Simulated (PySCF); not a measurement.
Isomers of C5H7FO4, from PBE0-D3(BJ)/def2-SVP geometry optimisation, gas phase in PySCF. One conformer each, no zero-point energy, no frequencies.

Question: Which is lowest in electronic energy at this level?
A. `[CH3:1][C:2](=[O:3])[O:4][C@@H:5]1[O:6][CH2:7][O:8][C@H:9]1[F:10]` with C1–C2–O4–C5 176°, C2–O4–C5–O6 -92°, O4–C5–O6–C7 -90°, C5–O6–C7–O8 -11°, O6–C7–O8–C9 -11°, C7–O8–C9–F10 -92°: A = 2727, B = 818.4, C = 780.4 MHz, dipole 2.72 D
B. `[CH3:1][C:2](=[O:3])[C:4]1([F:5])[O:6][CH2:7][O:8][CH2:9][O:10]1` with C1–C2–C4–F5 -178°, C2–C4–O6–C7 -170°, C4–O6–C7–O8 54°, O6–C7–O8–C9 -58°, C7–O8–C9–O10 58°: A = 2532, B = 1078, C = 1016 MHz, dipole 3.14 D
C. `[CH3:1][CH2:2][O:3][C@@:4]1([F:5])[CH2:6][O:7][C:8](=[O:9])[O:10]1` with C1–C2–O3–C4 173°, C2–O3–C4–F5 59°: A = 2569, B = 871.7, C = 793.9 MHz, dipole 4.30 D

Answer: C. That is `CCO[C@@]1(F)COC(=O)O1`, 13.8 kcal/mol below the next.

| SMILES | mapped SMILES | E (Eh) | relative (kcal/mol) | relative (kJ/mol) | dipole (D) |
| --- | --- | --- | --- | --- | --- |
| CCO[C@@]1(F)COC(=O)O1 | [CH3:1][CH2:2][O:3][C@@:4]1([F:5])[CH2:6][O:7][C:8](=[O:9])[O:10]1 | -594.44125 | 0.0 | 0.0 | 4.30 |
| CC(=O)O[C@@H]1OCO[C@H]1F | [CH3:1][C:2](=[O:3])[O:4][C@@H:5]1[O:6][CH2:7][O:8][C@H:9]1[F:10] | -594.41925 | 13.8 | 57.8 | 2.72 |
| CC(=O)C1(F)OCOCO1 | [CH3:1][C:2](=[O:3])[C:4]1([F:5])[O:6][CH2:7][O:8][CH2:9][O:10]1 | -594.39757 | 27.4 | 114.7 | 3.14 |

As drawn, the lowest has a C(=O)–O unit, which the highest lacks.

Timing: 3 timed runs behind this (PBE0-D3(BJ)/def2-SVP geometry optimisation; inputs of 17 atoms) took 3.2 to 9 min of wall time each, on one thread of AMD EPYC (where recorded). Some hosts were shared, so the times are rough.
